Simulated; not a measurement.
Results of a calculation; reference values are marked as such.
F+, 8 electrons, occupied as [He] 2s2 2p4.

Level of theory: non-relativistic Kohn-Sham, BLYP, spin-unpolarised, spherical densities, point nucleus (a radial shooting solver on a logarithmic mesh with Libxc functionals).

Energy parts (eV):
| part | energy |
|---|---|
| total | -2694.736 |
| kinetic | 2688.845 |
| electron-nucleus | -6310.447 |
| Hartree | 1193.267 |
| exchange-correlation | -266.401 |

Orbitals (lengths in bohr, moments of r in powers of bohr; r(max) is where P^2 peaks; r(90%) holds 90 % of the orbital's charge):
orbital,occ.,eigenvalue (eV),<r^2>,r(max),r(90%)
1s,2,-684.2524,0.04206,0.1146,0.316
2s,2,-47.1638,1.120,0.7517,1.54
2p,4,-28.3320,1.249,0.6775,1.69

The highest occupied level is 2p at -28.332 eV. Summed over all electrons, <r^2> = 7.320 bohr^2, which gives a Langevin (diamagnetic) susceptibility term of -5.8 x 10^-6 cm^3/mol. The electron density at the nucleus is 452.5 e/bohr^3. For comparison, the ionisation energy in NIST's Atomic Spectra Database is 34.971 eV (measured). In exact Kohn-Sham theory the highest level is minus the ionisation energy, but local and semilocal functionals leave it too shallow, through self-interaction and a potential that decays too fast; potentials with the right tail come closer.

Beside tabulated values, note that spin-unpolarised runs miss the spin-polarisation part of the exchange energy of open shells.

The calculation behind this took 0.04 s of wall time on one thread (processor not recorded).
